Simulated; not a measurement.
The gradient vanishes at this geometry of GeHCl3.

```xyz
5

Ge     0.0000     0.0000     0.1393
H      0.0000     0.0000     1.6771
Cl     2.0159     0.0000    -0.6055
Cl    -1.0079     1.7458    -0.6055
Cl    -1.0079    -1.7458    -0.6055
```
Charge 0, spin multiplicity 1.

Task: Is this stationary point a minimum or a saddle point for PBE/def2-TZVP, restricted? Give the evidence from the Hessian.

Result: Minimum. Vibrational wavenumbers (cm⁻¹): 135, 135, 171, 397, 428, 428, 670, 670, 2126.
